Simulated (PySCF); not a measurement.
## Static response to an electric field

cis-W(AsH3)2(CO)4, C₄H₆As₂O₄W (singlet state).
Cartesian coordinates in Å at the PBE0-D3(BJ)/def2-SVP level; atoms count from 1:
```
atom  x, y, z in Å
W1    -0.436   -0.019   -0.433
As2   -0.443   -0.104    2.176
H3     0.757    0.306    3.012
H4    -0.699   -1.415    2.889
H5    -1.461    0.718    2.937
C6    -0.458    0.037   -2.433
O7    -0.468    0.066   -3.584
As8    2.167    0.176   -0.470
H9     2.859    1.413    0.068
H10    2.902    0.124   -1.793
H11    3.043   -0.829    0.253
C12   -2.432   -0.157   -0.428
O13   -3.581   -0.236   -0.433
C14   -0.583    2.028   -0.360
O15   -0.672    3.172   -0.323
C16   -0.295   -2.067   -0.492
O17   -0.227   -3.213   -0.525
```

Level: B3LYP/def2-SVPD (PySCF), static field, nuclei fixed, core orbitals frozen in the response. The polarisability tensor in these axes (au):

```
x   184.42   0.72  -2.88
y     0.72 176.44  -0.18
z    -2.88  -0.18 185.06
```

What are the eigenvalues, a third of the trace, and Δα (Δα² = ½Σ(αi − αj)² over the three pairs)?

Principal values 176.37, 181.87 and 187.68 au; mean 181.97 au = 26.97 Å³ = 30.00 × 10⁻⁴⁰ C²·m²/J; Δα = 9.79 au (5 % of the mean).

What is the dipole moment, and where does it point?

(4.19, 0.17, 4.12) D, 5.88 D in size, pointing from the negative to the positive side. Measured along this direction, the outermost atoms are O13 and O7 at the negative end and H3 at the positive end.

Rayleigh depolarisation ratio (linearly polarised light, static tensor)?

ρ = 3Δα²/(45ᾱ² + 4Δα²) = 287.4/(1490130 + 383.2) = 0.000193.

Give the principal axes and the span of the nuclei along them.

Largest value along (-0.67, -0.05, 0.74), where the nuclei span 6.39 Å; middle along (0.74, 0.08, 0.67), 5.55 Å; least along (-0.09, 1.00, -0.01), 6.40 Å. 

Molar refractivity from α?

Lorentz–Lorenz: R = (4π/3)N_A α = 2.5225 cm³/(mol·Å³) × 26.97 Å³ = 68.0 cm³/mol, in the limit of long wavelengths.

Isolated species at its PBE0-D3(BJ)/def2-SVP geometry, gas phase. Atoms past krypton carry effective core potentials; spin–orbit coupling is left out. The calculation is non-relativistic apart from the core potentials, for arsenic too.

These values come from a run that also computed excited states. On 2 threads, Intel Xeon Platinum 8488C (x86_64), no GPU, shared host, this took 1.7 min wall, 3.8 min CPU (grids of density and orbitals included) and 2.2 GiB of memory at its peak.
